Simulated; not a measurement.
Computed with an electronic-structure code on PBE0-D4/def2-TZVP structures; ΔE is electronic, products minus reactants. CBS: MP2 limit from def2 TZ/QZ plus the TZ coupled-cluster correction, frozen cores. This one scheme is used for every species. Functionals use def2-TZVPP. For Ge outer-core shells are correlated without core-valence functions, which leaves a few kJ/mol of doubt a bond. Scalar relativity is left out up to krypton. One conformer a species, not always the lowest.

`O=C(S)[NH][GeH3]` + HCl → `[Cl][GeH3]` + `NC(=O)S`  (ligand exchange at a Ge–N bond)

`O=C(S)[NH][GeH3]`:

```xyz
10

O    -0.285   -1.271   -1.074
C    -0.789   -0.717   -0.125
S    -2.365   -1.214    0.576
N    -0.220    0.332    0.507
Ge    1.425    0.951   -0.123
H    -2.529   -2.207   -0.309
H    -0.699    0.743    1.291
H     2.461   -0.167    0.003
H     1.742    2.121    0.821
H     1.259    1.427   -1.567
```

HCl:

```xyz
2

Cl   -0.245   -0.589    0.050
H     0.245    0.589   -0.050
```

`[Cl][GeH3]`:

```xyz
5

Cl   -0.590   -0.621   -1.801
Ge    0.047    0.050    0.145
H    -0.428   -0.994    1.160
H    -0.605    1.415    0.388
H     1.576    0.150    0.109
```

`NC(=O)S`:

```xyz
7

N     0.316   -0.761   -0.385
C     0.278    0.587   -0.230
O     0.919    1.363   -0.886
S    -0.786    1.217    1.070
H    -0.389   -1.355    0.009
H     0.823   -1.097   -1.187
H    -1.161    0.045    1.608
```

(1) Is it downhill or uphill in electronic energy at CCSD(T)/CBS, and by how much? (Estimate.)

(2) What do these levels give: PBE-QIDH, CAM-B3LYP, LC-ωPBE, CCSD(T)/def2-SVP, MP2/def2-QZVPP, MP2/CBS(def2)? (Best estimate.)

Largest T1 diagnostic among the species: 0.015.

Answers

(1) Computed: Downhill: ΔE = -40.9 kJ/mol.

(2) Computed: PBE-QIDH -47.2, CAM-B3LYP -50.7, LC-ωPBE -49.3, CCSD(T)/def2-SVP -31.0, MP2/def2-QZVPP -39.7, MP2/CBS(def2) -41.0 kJ/mol.

At CCSD(T), def2-SVP lies +9.9 kJ/mol from the extrapolated value and def2-TZVPP +3.6 kJ/mol. The D4 term adds +7.0 kJ/mol with B3LYP and +4.0 kJ/mol with PBE0; it sums over pairs of atoms, weighted by their polarisabilities, and B3LYP, whose exchange is more repulsive, gets the larger term. In def2-TZVPP, CCSD(T) changes the Hartree–Fock value by +22.3 kJ/mol (the triples alone add +2.8 kJ/mol) and MP2 changes it by +22.2 kJ/mol.

B3LYP here is the variant with VWN-RPA as its local correlation; programs differ in this.

Wall-clock times of runs on species here (2 to 10 atoms): CCSD(T)/def2-QZVPP single point, 0.95 s on 2 threads; CCSD(T)/def2-SVP single point (4 runs), 0.1 to 13 s each on 2 to 4 threads; LC-wPBE/def2-TZVPP single point (2 runs), 1.8 to 4 s each on 2 to 4 threads; MP2/def2-QZVPP single point (3 runs), 6 to 29 s each on 2 to 4 threads; CCSD(T)/def2-TZVPP single point (4 runs), 0.25 s to 4.7 min each on 2 to 4 threads; PBE0-D4/def2-TZVP vibrational analysis (4 runs), 1.5 s to 3.6 min each on 2 to 4 threads. They ran on Arm Neoverse V1 or Arm Neoverse V2 (where recorded). Some hosts were shared, and the program was a development build.
